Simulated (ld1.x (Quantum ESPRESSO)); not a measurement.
# LDA (PZ) PAW dataset for francium, fully relativistic all-electron reference.

```
Element                 : Fr
Generator               : ld1.x (Quantum ESPRESSO) 7.5
Type                    : PAW
Functional              : LDA (PZ)
Relativity              : fully relativistic
Frozen core             : [Xe] 4f14 5d10
Valence charge          : 9
Reference configuration : 6s2 6p6 6d1 7s0 7p0
Partial waves           : 6s (bound): rcut 2.25, rcutus 2.55 bohr; 7s (bound, empty): rcut 2.25, rcutus 2.55 bohr; 6p (bound): rcut 2.95, rcutus 3.40 bohr; 7p (bound, empty): rcut 2.95, rcutus 3.40 bohr; 6d (bound): rcut 3.65, rcutus 4.65 bohr; 6d channel at 0.65 Ry: rcut 3.65, rcutus 4.65 bohr
Local potential         : all-electron potential smoothed inside 3.05 bohr (lloc = -2)
Core correction         : Bessel-smoothed model core inside 1.65 bohr
Augmentation charge     : PSQ, inside the norm-conserving radii
```

Open shells are filled in proportion to 2j + 1 (rel_dist='average').

All-electron outer shells of the reference configuration (LDA (PZ), scalar-relativistic, ld1.x):

| shell | level (eV) | outermost node (bohr) | outermost maximum (bohr) |
| --- | --- | --- | --- |
| 5p | -144.10 | 0.44 | 0.79 |
| 5d | -58.23 | 0.47 | 0.91 |
| 6s | -29.20 | 0.88 | 1.58 |
| 6p | -12.84 | 1.01 | 1.93 |
| 7s | -2.63 | 2.11 | 4.41 |
| 7p | -0.98 | 2.79 | 7.18 |
| 6d | -0.65 | 1.29 | 4.04 |

Problem. Does the generator finish with these settings?

Solution. No. ld1.x (Quantum ESPRESSO) 7.5 stopped with "new_paw_hamiltonian: negative rho": the spherical valence density built from the smooth waves and the augmentation charge turned negative at some radius.

Time and hardware: the calculation behind this lasted 0.26 s of wall time on one thread (processor not recorded).
